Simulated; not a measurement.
The dubnium ion Db+ inside a hard spherical wall (all orbitals vanish at R), configuration held at [Rn] 5f14 6d2 7s2 and not refilled when levels cross. All-electron calculation, scalar-relativistic Kohn-Sham, PBE, spin-polarised, spherical densities, finite nucleus; open shells are filled with parallel spins first (spin-orbit coupling, left out, can overturn this in heavy ions); Fermi nuclear charge, rms radius 5.96 fm (estimated from 0.836 A^(1/3) + 0.57 fm). Program: a radial shooting solver on a logarithmic mesh with Libxc functionals. Eigenvalues in eV for spin up, with the zero of energy where the potential of the charges vanishes at infinity; a dash marks a level that is unbound or too diffuse for the functional's potential to be trusted. A positive occupied level is held by the wall or, in an anion where self-interaction has pushed it up, behind a barrier. The pressure on the wall is -dE/dV.

R (bohr) = free: E (hartree) -39448.0030; kinetic (hartree) 49649.963; e(6p) -45.929; e(5f) -32.336; e(7s) -13.815; e(6d) -11.150; e(7p, empty) -6.870; e(7d, empty) -; pressure (GPa) 0
R (bohr) = 15: E (hartree) -39448.0030; kinetic (hartree) 49649.963; e(6p) -45.929; e(5f) -32.336; e(7s) -13.815; e(6d) -11.150; e(7p, empty) -6.870; e(7d, empty) -; pressure (GPa) < 0.0001
R (bohr) = 12: E (hartree) -39448.0030; kinetic (hartree) 49649.963; e(6p) -45.929; e(5f) -32.336; e(7s) -13.815; e(6d) -11.150; e(7p, empty) -6.868; e(7d, empty) -1.955; pressure (GPa) < 0.0001
R (bohr) = 7: E (hartree) -39447.9979; kinetic (hartree) 49650.019; e(6p) -45.729; e(5f) -32.128; e(7s) -13.645; e(6d) -10.973; e(7p, empty) -6.250; e(7d, empty) 1.677; pressure (GPa) 0.381
R (bohr) = 6: E (hartree) -39447.9792; kinetic (hartree) 49650.177; e(6p) -45.278; e(5f) -31.651; e(7s) -13.206; e(6d) -10.559; e(7p, empty) -5.137; e(7d, empty) 5.076; pressure (GPa) 2.33
R (bohr) = 4: E (hartree) -39447.5365; kinetic (hartree) 49652.625; e(6p) -41.089; e(5f) -27.028; e(7s) -6.694; e(6d) -5.860; e(7p, empty) 7.285; e(7d, empty) 29.332; pressure (GPa) 104
R (bohr) = 2.5: E (hartree) -39441.6672; kinetic (hartree) 49679.122; e(6p) -20.696; e(5f) -4.875; e(7s) 47.774; e(6d) 24.098; e(7p, empty) 87.356; e(7d, empty) 139.23; pressure (GPa) 4950
R (bohr) = 2: E (hartree) -39428.2647; kinetic (hartree) 49733.853; e(6p) 12.342; e(5f) 24.548; e(7s) 138.35; e(6d) 71.668; e(7p, empty) 202.48; e(7d, empty) 277.57; pressure (GPa) 28600

Timing: 8 timed runs behind this took 0.26 to 0.3 s of wall time each (median 0.28 s), on one thread (processor not recorded).
